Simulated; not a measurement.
Results at the PBE0-D4/def2-TZVP geometry: size of the dipole moment (B3LYP/def2-TZVPP) 2.34 D; zero-point energy (PBE0-D4/def2-TZVP) 277.2 kJ/mol; size of the dipole moment (ωB97M-V/def2-TZVPP) 2.38 D.

Each molecule was computed in one conformer, which needn't be the lowest.

Problem. Which molecule gave them?
A. `CBC[SiH2]S`
B. `C[CH](F)[InH2]`
C. `BC[SiH2]SC`
D. `CB[SiH](C)S`

Solution. D. The others give `CBC[SiH2]S`: 1.48, 270.4, 1.50; `C[CH](F)[InH2]`: 1.78, 178.9, 1.77; `BC[SiH2]SC`: 2.91, 276.6, 2.95.

B3LYP here is the variant with VWN-RPA as its local correlation; programs differ in this.

Wall times of runs on species here: PBE0-D4/def2-TZVP vibrational analysis (4 runs), 3.3 to 4.5 min each. They ran on 2 to 4 threads of various Arm Neoverse and Intel Xeon processors. Shared hosts; development build.
